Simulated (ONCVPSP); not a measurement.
## curium (Cm): one change to an ONCV potential, before and after

- Element: Cm
- Generator: ONCVPSP 4.0.1
- Type: optimised norm-conserving Vanderbilt (ONCV)
- Functional: PBE
- Relativity: scalar-relativistic
- Frozen core: [Xe] 4f14 5d10
- Valence charge: 18
- Reference configuration: 5f7 6s2 6p6 6d1 7s2
- Partial waves: 6s+7s: rc 2.45 bohr, ncon 4, nbas 7, qcut 5.5 1/bohr, 2 projectors; 6p: rc 1.65 bohr, ncon 4, nbas 9, qcut 4.8 1/bohr, 2 projectors, debl 3.5 Ha; 6d: rc 3.15 bohr, ncon 3, nbas 7, qcut 5.1 1/bohr, 2 projectors, debl 3.3 Ha; 5f: rc 1.80 bohr, ncon 5, nbas 10, qcut 11.1 1/bohr, 2 projectors, debl 3.4 Ha
- Local potential: polynomial inside 1.15 bohr (lpopt 5, dvloc0 2 Ha)
- Core correction: Teter function fitted to the true core (icmod 2), fcfact 0.4

Change: f: rc 1.32.

Cutoffs: the cutoffs (Ha) at which the residual kinetic energy of the hardest occupied pseudo-wave falls to 1 and 0.1 mHa per electron; they do not see the model core or the augmentation charge, which bear on the density cutoff. Errors are all-electron minus pseudo energies relative to the spin-unpolarised reference configuration.

**Question.** Predict the effect on cutoff, ghosts and configuration errors.

**Answer.** The potential gets harder (45 Ha and 96 Ha → 57 Ha and 96 Ha); both files keep a bound ghost (s); of the 3 tests that both files solve, the error grows in 0 and shrinks in 1 by more than 15 % and 0.3 meV (median size 14.9 → 4.9 meV). A smaller radius makes the pseudo-wave follow the all-electron one further in, where it bends more sharply, so more plane waves are needed.

```csv
quantity,base,changed
"cutoff, loose",45 Ha,57 Ha
"cutoff, tight",96 Ha,96 Ha
loose cutoff by channel,"s 9.2 Ha, p 41 Ha, d 5.9 Ha, f 45 Ha","s 9.2 Ha, p 41 Ha, d 5.9 Ha, f 57 Ha"
bound ghosts,s,s
GHOST(+) flags under 300 eV,"p at 61.8 eV, d at 120.1 eV","p at 61.8 eV, d at 120.1 eV"
tests with a reliable result,3 of 4,3 of 4
"error for 5f7 6s2 6p6 6d1 7s1, meV [ΔE 7.14 eV]",-5.0,-4.9
"error for 5f7 6s2 6p6 6d1 7s0, meV [ΔE 19.97 eV]",-15,-14
"error for 5f6 6s2 6p6 6d2 7s2, meV [ΔE 6.30 eV]",+41,-4.0
s: phases at 2.49 bohr within 0.05 rad from the reference energy up to (Ha; the scan ends near 5),3.8,3.8
p: phases at 1.68 bohr within 0.05 rad from the reference energy up to (Ha; the scan ends near 5),to the end of the scan,to the end of the scan
d: phases at 3.20 bohr within 0.05 rad from the reference energy up to (Ha; the scan ends near 5),1.0,1.0
"rms error of d²Exc/dni dnj with the model core, mHa",1.42,1.30
```

 A true bound ghost makes a file unfit for plane-wave use even where its test errors are small: the radial tests pick states by their node count and pass the ghost by.

Run times: of two timed runs behind this, the shorter took 8.2 s of wall time and the longer 8.4 s, on one thread (processor not recorded).
